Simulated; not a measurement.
Reactions of CH7BN2O, SMILES `CNB(N)O`.

Program: an electronic-structure code. Geometries: PBE0-D4/def2-TZVP. ΔE: electronic, gas phase. CCSD(T)/CBS adds triple-zeta CCSD(T) − MP2 to the extrapolated MP2 energy (def2 sets, frozen cores). This one scheme is used for every species. Functionals use def2-TZVPP. def2 core potentials past Kr. For Ge, Te outer-core shells are correlated without core-valence functions, which leaves a few kJ/mol of doubt a bond. Scalar relativity is left out up to krypton. Each species was taken in one conformer, which may not be the lowest.

```json
{"reaction": "`CNB(N)O` + `COCC=S` → `COB(N)O` + `CNCC=S`", "MP2/CBS(def2) (kJ/mol)": "-53", "r2SCAN-D4 (kJ/mol)": "-49"}
{"reaction": "`CNB(N)O` + `C[N]([SiH3])[GeH3]` → `CNBN` + `C[N]([GeH3])[SiH2]O`", "MP2/CBS(def2) (kJ/mol)": "-17", "r2SCAN-D4 (kJ/mol)": "-12"}
{"reaction": "`CNB(N)O` + `C[SiH2][B](C)[AlH2]` → `CNB(C)O` + `C[SiH2][B](N)[AlH2]`", "MP2/CBS(def2) (kJ/mol)": "-64", "r2SCAN-D4 (kJ/mol)": "-60"}
{"reaction": "`CNB(N)O` + NH₃ → `NB(N)O` + CH₃NH₂", "MP2/CBS(def2) (kJ/mol)": "8", "r2SCAN-D4 (kJ/mol)": "6"}
{"reaction": "`CNB(N)O` + `OC(F)[TeH]` → `NB(O)[TeH]` + `CNC(O)F`", "MP2/CBS(def2) (kJ/mol)": "15", "r2SCAN-D4 (kJ/mol)": "19"}
{"reaction": "`CNB(N)O` → `NBOCN`", "MP2/CBS(def2) (kJ/mol)": "147", "r2SCAN-D4 (kJ/mol)": "140"}
{"reaction": "`CNB(N)O` + CH₄ → `CNB(C)N` + H₂O", "MP2/CBS(def2) (kJ/mol)": "102", "r2SCAN-D4 (kJ/mol)": "110"}
{"reaction": "`CNB(N)O` → `NCB(N)O`", "MP2/CBS(def2) (kJ/mol)": "72", "r2SCAN-D4 (kJ/mol)": "70"}
{"reaction": "`CNB(N)O` + CH₄ → `CNB(C)O` + NH₃", "MP2/CBS(def2) (kJ/mol)": "81", "r2SCAN-D4 (kJ/mol)": "81"}
{"reaction": "`CNB(N)O` + `[CH3][Al]([Cl])[Cl]` → `CNB(C)N` + `[OH][Al]([Cl])[Cl]`", "MP2/CBS(def2) (kJ/mol)": "-28", "r2SCAN-D4 (kJ/mol)": "-23"}
```

(1) Give the CCSD(T)/CBS values in the same order. (An estimate is asked.)

Largest T1 diagnostic: 0.014, for `COCC=S`.

## Answers

(1) Computed: -51, -14, -63, 7, 17, 141, 103, 70, 78, -25 kJ/mol.

Wall times of runs on species here (3 to 15 atoms): PBE0-D4/def2-TZVPP single point (23 runs), 0.2 to 20 s each on 2 to 4 threads, plus one NVIDIA H100 GPU for one of the runs; CCSD(T)/def2-TZVPP single point (23 runs), 0.3 s to 18 min each on 2 to 4 threads, plus one NVIDIA H100 GPU for one of the runs. They ran on various AMD EPYC, Arm Neoverse and Intel Xeon processors (where recorded). Some hosts and some GPUs were shared, so the times are rough. The program was a development build.
